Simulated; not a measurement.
`[CH3][Al]([Cl])[I]`, charge 0, multiplicity 1.

Question: Give a relaxed structure at PBE0-D4/def2-TZVP (the Gaussian-basis code of the program). (Estimate.)

Answer: The calculation gave: 
```xyz
7

C    -0.991    0.075   -0.149
Al    0.904   -0.069    0.198
Cl    1.622   -0.156    2.162
I     2.587   -0.159   -1.601
H    -1.207    0.116   -1.217
H    -1.519   -0.781    0.282
H    -1.395    0.974    0.325
```
Point group Cs.

Wall-clock times of runs on this molecule (7 atoms): PBE0-D4/def2-TZVP relaxation, 23 s; PBE0-D4/def2-TZVP vibrational analysis, 2.1 min. They ran on 2 threads (processor not recorded). The program was a development build.
